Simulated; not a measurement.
Reaction (redistribution): `C[N](C)[V]([OH])([Cl])=[N]C(C)(C)C` + `[F][Ga]([Cl])[Br]` → `CC(C)(C)[N]=[V]([OH])([Cl])[Cl]` + `C[N](C)[Ga]([F])[Br]`

Gas-phase electronic energies from the program, PBE0-D4/def2-TZVP geometries. CBS: MP2 limit from def2 TZ/QZ plus the TZ coupled-cluster correction, frozen cores. Functionals use def2-TZVPP. B3LYP here is the variant with VWN-RPA as its local correlation; programs differ in this. For Br, Ga, V outer-core shells are correlated without core-valence functions, which leaves a few kJ/mol of doubt a bond. Scalar relativity is left out up to krypton. One conformer a species, not always the lowest.

```tsv
level	ΔE (kJ/mol)
BLYP-D4	4.5
B2PLYP	2.8
PBE-QIDH	4.6
B3LYP	2.7
r2SCANh	6.0
r2SCAN0	5.9
CCSD/def2-SVP	17.0
CCSD(T)/def2-TZVPP	11.9
```

Q: What does CCSD(T)/CBS give? (Estimate.)

A: The calculation gave: +12.0 kJ/mol. The listed levels differ from it by -7.5, -9.2, -7.4, -9.3, -6.0, -6.1, 5.0, -0.1 kJ/mol.

Largest T1 diagnostic among the species: 0.025, so the coupled-cluster value is less sure than usual.

At CCSD(T), def2-SVP lies +11.2 kJ/mol from the extrapolated value and def2-TZVPP −0.1 kJ/mol. Leaving LDA and LC-ωPBE aside and taking each functional with its dispersion term where it has one, the values, not all of them listed here, spread over 8.4 kJ/mol, from B2PLYP to B97M-V.

CCSD(T)/CBS has its own doubt, a few kJ/mol and more with outer-core shells, so smaller differences from it don't rank the levels.

Wall times of runs on species here (4 to 27 atoms): BLYP-D4/def2-TZVPP single point (4 runs), 2.1 to 6.5 s each on 2 to 11 threads, plus one NVIDIA H100 GPU for 3 of the runs; PBE0-D4/def2-TZVP vibrational analysis (2 runs), 82 s to 2 min each on 2 threads, plus one NVIDIA H100 GPU for one of the runs. The processor wasn't recorded. Some GPUs were shared, so the times are rough. The program was a development build.
